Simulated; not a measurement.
Input (CCSD(T)/STO-3G):

Input:
```yaml
crystal:
  periodic: [false, false, false]
  atoms:
    - {symbol: Tc, position_ang: [0.00000000, 0.00000000, 0.00000000]}
basis:
  gaussian:
    orbitals: STO-3G
magnetization: {spin_polarized: true, initial_magnetization: 5}
correlation: {method: ccsd_t, electrons: outside_noble_gas}
scf: {lower_state_search: full}
```

End of the output:

```
mean field evaluation 64: about -113278.8296 eV, gradient 2.4e1 eV
mean field -113286.58385647 eV, -4163.2051683209 hartree, gradient 3.3e-7 eV, S^2 8.750004; 7 other end points of the search recorded, 0 dependent functions left out
18 core orbitals not correlated
reference -113286.58385647 eV, -4163.2051683209 hartree; 6, 1 occupied and 3, 8 virtual orbitals, 232 factors
second order -0.58703771 eV of doubles, -0.00000000 eV of singles
coupled cluster: 0.04 GiB planned
cycle   1  -0.85977241 eV  change   -2.7e-1 eV  update   7.5e-2
cycle   2  -1.06643550 eV  change   -2.1e-1 eV  update   3.3e-2
cycle   3  -1.05774397 eV  change    8.7e-3 eV  update   4.9e-3
cycle   4  -1.11004253 eV  change   -5.2e-2 eV  update   1.6e-3
cycle   5  -1.06731349 eV  change    4.3e-2 eV  update   6.9e-3
cycle   6  -1.06768200 eV  change   -3.7e-4 eV  update   5.9e-5
cycle   7  -1.06768176 eV  change    2.4e-7 eV  update   2.8e-7
perturbative correction -0.00089947 eV, -0.0000330548 hartree
Total energy: -113287.65243770 eV, -4163.2444379567 hartree
```
